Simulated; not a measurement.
Neutral oganesson, 118 electrons, occupied as [Rn] 5f14 6d10 7s2 7p6 (a chosen configuration; the ground configuration is not known). All-electron calculation, Dirac Kohn-Sham, BLYP, spin-unpolarised, spherical densities, finite nucleus; Fermi nuclear charge, rms radius 6.14 fm (estimated from 0.836 A^(1/3) + 0.57 fm). Program: a radial shooting solver on a logarithmic mesh with Libxc functionals.

Normalised radial functions P(r) = r R(r) (large component), r in bohr:

```
   r/bohr * 6d3/2, o 7p3/2 (the largest magnitude, 1.05, reaches the edge; | marks zero, & curves that meet)
0.0009489                             &
 0.001307                             &
   0.0018                             &
 0.002458                             &
 0.003386                             &
 0.004662                             &
 0.006421                             *o
 0.008842                             *o
  0.01218                             |*o
  0.01677                             | &
  0.02309                             | o*
   0.0318                             | o  *
   0.0438                             o      *
  0.06031                           o |       *
   0.0824                          o  |    *
   0.1135                           *o|
   0.1563                    *        |  o
   0.2152                     *       |  o
   0.2963                            o|   *
   0.4081                        o    |              *
    0.562                             o     *
    0.774              *              |       o
    1.066  *                          |    o
    1.468       *               o     |
    2.005              o   *          |
    2.762            o             *  |
    3.803                 o          *|
    5.237                       o     *
    7.212                           o *
    9.932                             &
```

6d3/2: eigenvalue -38.960 eV, 3 radial nodes at r = 0.107, 0.271, 0.619 bohr, <r> = 1.26 bohr, 90 % of the charge inside 1.83 bohr. 7p3/2: eigenvalue -5.362 eV, 5 radial nodes at r = 0.0453, 0.125, 0.275, 0.567, 1.25 bohr, <r> = 2.99 bohr, 90 % of the charge inside 4.48 bohr.

Timing: the calculation behind this needed 0.29 s on one thread (processor not recorded).
